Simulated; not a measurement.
Reaction (cleavage of the B–Al bond): `[BH2][Al]([CH3])[CH3]` + `NC(=O)S` → `BNC(=O)S` + `[CH3][AlH][CH3]`

Program: an electronic-structure code. Geometries: PBE0-D4/def2-TZVP. ΔE: electronic, gas phase. CBS: MP2 limit from def2 TZ/QZ plus the TZ coupled-cluster correction, frozen cores. DFT in def2-TZVPP. Each species was taken in one conformer, which may not be the lowest.

`[BH2][Al]([CH3])[CH3]`:

Z-matrix (Å, degrees):
```
C
Al 1 1.964
H 1 1.097 2 109.6
H 1 1.095 2 111.2 3 117.3
H 1 1.093 2 114.1 3 -120.2
C 2 1.964 1 118.3 3 -74.8
B 2 2.124 1 121.0 3 105.6
H 6 1.094 2 111.9 1 31.4
H 6 1.093 2 113.6 1 154.2
H 6 1.097 2 109.5 1 -86.6
H 7 1.202 2 123.3 1 -88.9
H 7 1.202 2 123.3 1 91.1
```

`NC(=O)S`:

```xyz
7

N    -0.611   -0.327   -0.588
C    -0.258    0.265    0.581
O    -1.033    0.574    1.446
S     1.484    0.626    0.805
H     0.066   -0.776   -1.175
H    -1.569   -0.630   -0.656
H     1.922    0.267   -0.413
```

`BNC(=O)S`:

Z-matrix (Å, degrees):
```
B
N 1 1.411
H 1 1.193 2 116.8
H 1 1.187 2 119.5 3 -180.0
C 2 1.392 1 125.6 3 180.0
H 2 1.010 1 119.8 3 0.1
S 5 1.790 2 111.3 1 -179.6
O 5 1.194 2 125.0 1 0.4
H 7 1.340 5 93.2 2 -179.9
```

`[CH3][AlH][CH3]`:

Cartesian coordinates in Å:
```
C 0.439 1.666 -0.114
Al -0.660 0.101 0.285
C -0.009 -1.709 -0.057
H 1.417 1.596 0.375
H -0.022 2.609 0.188
H 0.643 1.726 -1.190
H -2.126 0.282 0.888
H 1.022 -1.739 -0.419
H -0.067 -2.325 0.847
H -0.638 -2.209 -0.802
```

(1) Is it downhill or uphill in electronic energy at CCSD(T)/CBS, and by how much? (Best estimate.)

(2) What do these levels give: B97M-V, CAM-B3LYP-D4, BLYP, PBE0, BHLYP, RPA@PBE/def2-TZVPP, MP2/def2-SVP, CCSD/def2-SVP, HF/def2-TZVPP, MP2/def2-TZVPP, HF/def2-QZVPP, MP2/def2-QZVPP? (Estimate.)

Largest T1 diagnostic among the species: 0.016.

Answers

(1) The program gave: Downhill: ΔE = -159.3 kJ/mol.

(2) The program gave: B97M-V -170.2, CAM-B3LYP-D4 -165.9, BLYP -159.4, PBE0 -154.1, BHLYP -163.0, RPA@PBE/def2-TZVPP -160.9, MP2/def2-SVP -187.9, CCSD/def2-SVP -178.7, HF/def2-TZVPP -160.4, MP2/def2-TZVPP -169.4, HF/def2-QZVPP -160.3, MP2/def2-QZVPP -167.8 kJ/mol.

Leaving LDA and LC-ωPBE aside and taking each functional with its dispersion term where it has one, the values, not all of them listed here, spread over 15.9 kJ/mol, from B97M-V to PBE-D4. LDA lies −12.8 kJ/mol from PBE without D4. At CCSD(T), def2-SVP lies −22.4 kJ/mol from the extrapolated value and def2-TZVPP −2.8 kJ/mol.

Wall times of runs on species here (7 to 12 atoms): LC-wPBE/def2-TZVPP single point (3 runs), 1.8 to 3.6 s each; CCSD(T)/def2-SVP single point (4 runs), 1.6 to 3.7 s each; CAM-B3LYP-D4/def2-TZVPP single point (4 runs), 2.2 to 4.5 s each; B97M-V/def2-TZVPP single point (4 runs), 5.5 to 10 s each; PBE0-D4/def2-TZVP relaxation (4 runs), 12 s to 2.5 min each; PBE0-D4/def2-TZVP vibrational analysis (4 runs), 62 s to 2.9 min each. They ran on 2 threads of Arm Neoverse V2 or Intel Xeon Platinum 8559C (where recorded). Some hosts were shared with other jobs. The program was a development build.
